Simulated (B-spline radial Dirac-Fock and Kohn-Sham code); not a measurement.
## Auger decay of the 4d5/2 hole in Fm⁶⁺

System: fermium as Fm⁶⁺, [Rn] 5f8.

Input of the calculation (task.json; shells as n, l, electrons):

```json
{"items": [{
  "Z": 100,
  "q": 6,
  "cfg": [[1, 0, 2], [2, 0, 2], [2, 1, 6], [3, 0, 2], [3, 1, 6], [3, 2, 10], [4, 0, 2], [4, 1, 6], [4, 2, 10], [4, 3, 14], [5, 0, 2], [5, 1, 6], [5, 2, 10], [5, 3, 8], [6, 0, 2], [6, 1, 6]],
  "A": 257,
  "rrms": 5.8852,
  "do": ["binding", "quiet", "decay"],
  "holes": ["K", "L1", "L2", "L3", "M1", "M2", "M3", "M4", "M5", "N1", "N2", "N3", "N4", "N5", "N6", "N7"]
}]}
```

Run with: `python xray_run.py task.json out`

The computed values come from an atomic code on a B-spline grid: independent-particle rates on relativistic LDA orbitals of the hole state (multipoles up to L = 3, Coulomb Auger matrix elements, transition energies from Dirac-Fock). Kinetic energies are configuration averages from the vacuum level; the two-hole energies are estimated from single-hole states.

| transition | kinetic energy (eV) | width (meV) | share (%) |
| --- | --- | --- | --- |
| N5-N7O3 | 26.56 | 859 | 14.4 |
| N5-N6O5 | 151.6 | 775 | 13.0 |
| N5-N7O4 | 154.2 | 875 | 14.7 |
| N5-N7O5 | 169.7 | 1520 | 25.4 |
| N5-N7P1 | 260.8 | 201 | 3.4 |
| N5-N7P2 | 292.0 | 186 | 3.1 |
| N5-N7P3 | 313.5 | 155 | 2.6 |
| N5-O3O5 | 472.1 | 122 | 2.0 |
| N5-O4O5 | 597.1 | 125 | 2.1 |
| N5-O5O5 | 612.3 | 139 | 2.3 |

Coster-Kronig rates are the weakest part of this model and often come out 1.5 to 2.5 times too large. The listed channels hold 83 % of the non-radiative rate. Summed by principal shells, of 5.96 eV in all: NNO 73.3 %, NOO 15.5 %, NNP 9.9 %, NOP 1.4 %.
